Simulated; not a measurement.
Species: I19+. Configuration: [Ar] 3d10 4s2 4p4.

Calculated with a radial shooting solver on a logarithmic mesh with Libxc functionals: Dirac Kohn-Sham, BLYP, spin-unpolarised, spherical densities, point nucleus; open shells fill j = l - 1/2 first.

Energy parts (eV):
part                       energy
total                 -189702.555
kinetic                201366.849
electron-nucleus      -443152.034
Hartree                 56547.494
exchange-correlation    -4464.863

Orbitals (lengths in bohr, moments of r in powers of bohr; r(max) is where P^2 peaks; r(90%) holds 90 % of the orbital's charge):
| orbital | occ. | eigenvalue (eV) | r(90%) | <1/r> | r(max) | <r> | small-component weight |
|---|---|---|---|---|---|---|---|
| 1s1/2 | 2 | -33489.54 | 0.0490 | 56.85 | 0.01753 | 0.02722 | 3.81e-02 |
| 2s1/2 | 2 | -5611.468 | 0.181 | 13.28 | 0.09921 | 0.1166 | 8.16e-03 |
| 2p1/2 | 2 | -5298.954 | 0.161 | 13.26 | 0.07609 | 0.09836 | 8.19e-03 |
| 2p3/2 | 4 | -4999.613 | 0.169 | 12.23 | 0.08088 | 0.1040 | 7.77e-03 |
| 3s1/2 | 2 | -1522.659 | 0.457 | 4.775 | 0.2845 | 0.3112 | 2.46e-03 |
| 3p1/2 | 2 | -1393.928 | 0.452 | 4.690 | 0.2707 | 0.3009 | 2.40e-03 |
| 3p3/2 | 4 | -1336.362 | 0.467 | 4.436 | 0.2812 | 0.3120 | 2.29e-03 |
| 3d3/2 | 4 | -1111.409 | 0.441 | 4.299 | 0.2275 | 0.2816 | 2.18e-03 |
| 3d5/2 | 6 | -1099.137 | 0.446 | 4.234 | 0.2305 | 0.2851 | 2.15e-03 |
| 4s1/2 | 2 | -617.6881 | 0.953 | 2.128 | 0.6463 | 0.6721 | 8.78e-04 |
| 4p1/2 | 2 | -568.7645 | 0.978 | 2.056 | 0.6537 | 0.6830 | 8.36e-04 |
| 4p3/2 | 2 | -553.7814 | 1.00 | 1.980 | 0.6724 | 0.7009 | 8.08e-04 |
| 4d3/2 | 0 | -472.4477 | 1.05 | 1.847 | 0.6794 | 0.7186 | 7.22e-04 |
| 4d5/2 | 0 | -469.4586 | 1.06 | 1.829 | 0.6848 | 0.7238 | 7.15e-04 |
| 5s1/2 | 0 | -334.2315 | 1.68 | 1.167 | 1.227 | 1.213 | 4.16e-04 |

The highest occupied level is 4p3/2 at -553.78 eV. The density falls to 0.001 e/bohr^3 at r = 1.61 bohr. Summed over all electrons, <r^2> = 5.119 bohr^2, which gives a Langevin (diamagnetic) susceptibility term of -4.05 x 10^-6 cm^3/mol.

Timing: the calculation behind this needed 0.15 s of wall time on one thread (processor not recorded).
